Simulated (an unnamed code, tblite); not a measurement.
Forces on C16H36Si16, a nanocrystal cut from zinc blende SiC (hydrogen-capped) at its PBE-D4/def2-SVP geometry. Total charge 0; singlet.

The xTB rows come from tblite. Single mean-field runs in def2-SVP are fitted with def2-universal-jkfit.

GFN2-xTB (tblite), largest force 0.80 eV/Å:

```xyz
68
positions Å, forces eV/Å
Si    3.102    0.691    0.857   -0.040    0.347    0.283
Si    2.145   -2.247    0.361   -0.185   -0.365    0.125
Si    0.842    1.067    2.998    0.340    0.284   -0.077
Si   -0.117   -1.871    2.504    0.071   -0.407   -0.116
Si    1.402   -3.217   -2.527    0.073   -0.319   -0.257
Si    2.365   -0.275   -2.028   -0.136    0.068   -0.400
Si    0.128    0.123    0.113    0.002   -0.002   -0.001
Si    0.326    2.096   -2.299    0.094   -0.199   -0.369
Si   -0.598   -0.831   -2.760    0.195    0.133   -0.304
Si    1.064    3.059    0.586    0.303   -0.051    0.329
Si   -1.913    2.468   -0.179   -0.402   -0.116    0.099
Si   -0.818   -2.803   -0.372    0.148   -0.289    0.207
Si   -3.098   -2.467    1.735   -0.312   -0.256    0.106
Si   -2.837   -0.459   -0.641   -0.284    0.214    0.151
Si   -2.135    0.475    2.235   -0.376    0.111   -0.175
Si   -2.655    1.498   -3.067   -0.274    0.083   -0.304
C     3.581    0.741   -0.981    0.721    0.152   -0.225
C     2.526   -2.096   -1.498    0.553   -0.183   -0.100
C     3.371   -1.138    1.295    0.676   -0.256    0.268
C     0.945   -0.734    3.592    0.190   -0.174    0.724
C     1.289    1.240    1.143    0.189    0.182    0.168
C     0.344   -1.697    0.662    0.015   -0.182    0.050
C    -0.977    1.500    3.336   -0.225    0.306    0.669
C    -1.935   -1.353    2.727   -0.153   -0.067    0.568
C     1.394    3.283   -1.272    0.283    0.657   -0.283
C    -0.371   -2.635   -2.210   -0.302   -0.372   -0.335
C     0.566    0.288   -1.742    0.037    0.013   -0.185
C    -1.686    0.663    0.391   -0.182    0.050    0.025
C    -1.496    2.578   -2.033   -0.084    0.556   -0.186
C    -2.395   -0.283   -2.479   -0.376   -0.286   -0.346
C    -0.739    3.637    0.748   -0.177    0.734    0.153
C    -2.616   -2.261   -0.084   -0.384   -0.360   -0.257
H     4.006    1.582    1.676   -0.156   -0.227   -0.202
H     2.296   -3.684    0.804    0.033    0.300   -0.078
H     1.767    1.955    3.797   -0.232   -0.214   -0.130
H     0.064   -3.312    2.918   -0.026    0.310   -0.022
H     1.568   -4.661   -2.119   -0.041    0.467   -0.176
H     1.741   -3.112   -3.994   -0.102   -0.078    0.484
H     2.692   -0.134   -3.496   -0.003   -0.021    0.311
H     0.681    2.205   -3.763   -0.056    0.041    0.304
H    -0.251   -0.700   -4.225   -0.090   -0.048    0.258
H     1.987    3.928    1.408   -0.224   -0.147   -0.211
H    -3.349    2.875    0.053    0.309   -0.020   -0.042
H    -0.646   -4.240    0.063   -0.056    0.251   -0.104
H    -2.954   -3.908    2.163   -0.090    0.475   -0.129
H    -4.537   -2.066    1.951    0.467   -0.173   -0.054
H    -4.269   -0.031   -0.420    0.249   -0.104   -0.063
H    -3.569    0.910    2.434    0.303   -0.072    0.022
H    -2.335    1.624   -4.537   -0.146   -0.026    0.478
H    -4.092    1.917   -2.872    0.471   -0.128   -0.108
H     4.581    0.261   -1.069   -0.572    0.422   -0.017
H     3.690    1.770   -1.375    0.003   -0.737    0.299
H     3.585   -2.405   -1.655   -0.675    0.155    0.066
H     4.395   -1.407    0.951   -0.606    0.117    0.353
H     3.344   -1.333    2.384    0.102    0.150   -0.774
H     1.984   -1.107    3.672   -0.741    0.289    0.023
H     0.519   -0.761    4.620    0.393   -0.050   -0.591
H    -1.186    1.221    4.393    0.079    0.315   -0.632
H    -1.191    2.583    3.248    0.166   -0.765    0.145
H    -2.186   -1.445    3.809    0.119    0.024   -0.685
H     2.465    3.195   -1.537   -0.758    0.144    0.197
H     1.087    4.320   -1.533    0.329   -0.622    0.102
H    -1.076   -3.267   -2.797    0.487    0.371    0.351
H    -1.618    3.640   -2.348    0.041   -0.676    0.161
H    -3.059   -0.962   -3.062    0.401    0.470    0.340
H    -1.057    3.780    1.798    0.250   -0.021   -0.756
H    -0.805    4.635    0.259   -0.019   -0.565    0.432
H    -3.276   -2.901   -0.713    0.391    0.387    0.440
```

PBE-D4/def2-SVP (unnamed code), largest force 0.01 eV/Å:

```
Si 0.007 -0.006 -0.005
Si 0.002 0.004 0.001
Si -0.006 -0.004 0.008
Si 0.002 0.003 0.002
Si 0.001 0.001 0.001
Si 0.002 0.001 0.003
Si -0.004 -0.004 -0.004
Si 0.001 0.002 0.003
Si 0.001 0.001 0.001
Si -0.005 0.008 -0.006
Si 0.003 0.002 0.001
Si 0.001 0.001 0.001
Si 0.001 0.001 0.001
Si 0.001 0.001 0.001
Si 0.003 0.001 0.002
Si 0.001 0.001 0.001
C -0.004 -0.001 0.001
C 0.001 -0.002 -0.002
C -0.003 0.001 -0.002
C -0.002 0.001 -0.004
C 0.002 0.002 0.002
C 0.001 0.001 0.000
C 0.001 -0.002 -0.004
C -0.002 -0.002 0.001
C -0.002 -0.004 0.001
C 0.001 -0.001 -0.001
C 0.001 0.001 0.001
C 0.001 0.001 0.001
C -0.002 0.001 -0.002
C -0.001 0.001 -0.001
C 0.001 -0.004 -0.001
C -0.001 -0.001 0.001
H 0.000 0.002 0.002
H -0.001 -0.002 0.000
H 0.002 0.002 0.000
H 0.000 -0.002 0.000
H 0.000 0.000 0.000
H 0.000 0.000 0.000
H 0.000 0.000 -0.002
H 0.000 -0.001 -0.002
H 0.000 0.000 0.000
H 0.002 0.000 0.002
H -0.002 0.000 0.000
H 0.000 0.000 0.000
H 0.000 0.000 0.000
H 0.000 0.000 0.000
H 0.000 0.000 0.000
H -0.002 0.000 -0.001
H 0.000 0.000 0.000
H 0.000 0.000 0.000
H -0.001 0.002 0.000
H 0.005 -0.007 0.001
H -0.001 0.001 0.000
H -0.001 0.000 0.002
H 0.006 -0.001 -0.006
H -0.007 0.001 0.006
H 0.002 0.000 -0.002
H 0.000 0.002 -0.002
H -0.001 -0.006 0.007
H 0.001 0.000 -0.001
H -0.007 0.007 -0.001
H 0.002 -0.002 0.000
H 0.001 0.000 0.000
H 0.000 -0.001 0.001
H 0.000 0.000 0.000
H 0.001 0.005 -0.007
H 0.000 -0.001 0.002
H 0.000 0.000 0.001
```

PBE0-D4/def2-SVP (unnamed code), largest force 0.28 eV/Å:

```
Si 0.017 -0.036 -0.028
Si 0.010 0.025 -0.016
Si -0.035 -0.027 0.021
Si -0.011 0.028 0.005
Si -0.011 0.032 0.025
Si 0.007 -0.011 0.028
Si -0.003 -0.004 -0.003
Si -0.013 0.011 0.026
Si -0.014 -0.009 0.026
Si -0.030 0.018 -0.034
Si 0.027 0.004 -0.012
Si -0.010 0.025 -0.015
Si 0.031 0.025 -0.014
Si 0.025 -0.015 -0.010
Si 0.025 -0.014 0.010
Si 0.027 -0.012 0.030
C 0.042 0.015 -0.023
C 0.030 0.001 0.004
C 0.038 -0.024 0.023
C 0.017 -0.020 0.042
C -0.013 -0.013 -0.012
C -0.005 0.018 -0.008
C -0.022 0.025 0.037
C 0.003 0.006 0.030
C 0.023 0.036 -0.026
C -0.028 -0.003 -0.005
C -0.007 -0.004 0.018
C 0.018 -0.007 -0.004
C 0.005 0.030 0.000
C -0.007 -0.027 -0.003
C -0.020 0.043 0.015
C -0.005 -0.007 -0.027
H -0.113 -0.111 -0.102
H -0.018 0.176 -0.055
H -0.116 -0.111 -0.100
H -0.023 0.177 -0.050
H -0.021 0.180 -0.049
H -0.042 -0.012 0.182
H -0.040 -0.018 0.180
H -0.044 -0.013 0.180
H -0.042 -0.016 0.178
H -0.115 -0.108 -0.103
H 0.176 -0.049 -0.029
H -0.020 0.175 -0.053
H -0.016 0.179 -0.053
H 0.179 -0.048 -0.027
H 0.174 -0.051 -0.027
H 0.176 -0.054 -0.024
H -0.038 -0.016 0.183
H 0.179 -0.052 -0.023
H -0.232 0.107 0.023
H -0.019 -0.261 0.097
H -0.235 0.070 0.036
H -0.236 0.064 0.075
H 0.015 0.046 -0.275
H -0.264 0.093 -0.011
H 0.094 0.008 -0.238
H 0.050 0.060 -0.244
H 0.051 -0.273 0.031
H 0.057 0.021 -0.240
H -0.271 0.031 0.064
H 0.067 -0.239 0.062
H 0.156 0.141 0.131
H 0.028 -0.236 0.071
H 0.148 0.150 0.130
H 0.079 -0.027 -0.267
H 0.017 -0.231 0.109
H 0.147 0.143 0.139
```

Wall times with 68 atoms in the input: PBE-D4/def2-SVP single point in the unnamed code, 5.5 s on one NVIDIA H100 GPU, with 4 threads; PBE0-D4/def2-SVP single point in the unnamed code, 10 s on one NVIDIA H100 GPU, with 4 threads. They ran on 4 threads of AMD EPYC 7R13, plus one NVIDIA H100 GPU. The hosts and some GPUs were shared with other jobs. The unnamed code was a development build.
